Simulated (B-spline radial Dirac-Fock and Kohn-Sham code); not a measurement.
Level of theory: Dirac-Fock (average of configuration) total-energy differences with a finite nucleus, the Breit interaction including its frequency dependence, and self-energy and vacuum-polarisation corrections; a radial B-spline solver. Free neutral atoms.

**Question.** Order these X-ray lines by photon energy, lowest first.
A. Es Kα2
B. At Kβ3
C. Pt Kβ2'
D. Lr Kα1
E. Es Kβ1
F. Fr Kβ2''

**Answer.** C (77865.7 eV), B (91718.0 eV), F (100114.9 eV), A (112528.3 eV), D (130599.2 eV), E (133123.3 eV).

Values without a named source are computed, but for edge energies of neutral atoms, which are taken from tables.
